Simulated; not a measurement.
Reactions of CH4O2Si, SMILES `O=CO[SiH3]`.

Program: an electronic-structure code. Geometries: PBE0-D4/def2-TZVP. ΔE: electronic, gas phase. CCSD(T)/CBS adds triple-zeta CCSD(T) − MP2 to the extrapolated MP2 energy (def2 sets, frozen cores). This one scheme is used for every species. DFT in def2-TZVPP. B3LYP here is the variant with VWN-RPA as its local correlation; programs differ in this. def2 core potentials past Kr. For Br, Ga, Se, Te outer-core shells are correlated without core-valence functions, which leaves a few kJ/mol of doubt a bond. Scalar relativity is left out up to krypton. Each species was taken in one conformer, which may not be the lowest.

```json
{"reaction": "`O=CO[SiH3]` + `OCF` → `O=CC(O)F` + silanol", "B3LYP-D4 (kJ/mol)": "44", "CCSD(T)/CBS(def2) (kJ/mol)": "35"}
{"reaction": "`O=CO[SiH3]` + `NBO` → `OBN[SiH3]` + `O=CO`", "B3LYP-D4 (kJ/mol)": "34", "CCSD(T)/CBS(def2) (kJ/mol)": "33"}
{"reaction": "`O=CO[SiH3]` + `[OH][GaH][Br]` → `[SiH3][O][GaH][Br]` + `O=CO`", "B3LYP-D4 (kJ/mol)": "-22", "CCSD(T)/CBS(def2) (kJ/mol)": "-19"}
{"reaction": "`O=CO[SiH3]` + `ClB[SeH]` → `[SiH3][Se]BCl` + `O=CO`", "B3LYP-D4 (kJ/mol)": "23", "CCSD(T)/CBS(def2) (kJ/mol)": "21"}
{"reaction": "`O=CO[SiH3]` + `C[SiH2][TeH]` → `C[SiH2][Te][SiH3]` + `O=CO`", "B3LYP-D4 (kJ/mol)": "15", "CCSD(T)/CBS(def2) (kJ/mol)": "13"}
{"reaction": "`O=CO[SiH3]` + `F[SiH]1BC1` → `F[SiH]1CB1[SiH3]` + `O=CO`", "B3LYP-D4 (kJ/mol)": "59", "CCSD(T)/CBS(def2) (kJ/mol)": "61"}
{"reaction": "`O=CO[SiH3]` + `C=C(O)F` → `C=C(F)O[SiH3]` + `O=CO`", "B3LYP-D4 (kJ/mol)": "-8", "CCSD(T)/CBS(def2) (kJ/mol)": "-5"}
```

Largest T1 diagnostic: 0.016, for `O=CO`.

Wall times of runs on species here (5 to 12 atoms): PBE0-D4/def2-TZVPP single point (17 runs), 0.9 to 4.9 s each; B3LYP-D4/def2-TZVPP single point (17 runs), 1.1 to 6 s each; PBE0-D4/def2-TZVP relaxation (17 runs), 6 s to 2.7 min each; CCSD(T)/def2-TZVPP single point (17 runs), 5.5 s to 4.1 min each; PBE0-D4/def2-TZVP vibrational analysis (14 runs), 22 s to 2.9 min each. They ran on 2 to 4 threads of various AMD EPYC, Arm Neoverse and Intel Xeon processors (where recorded). Some hosts were shared, and the program was a development build.
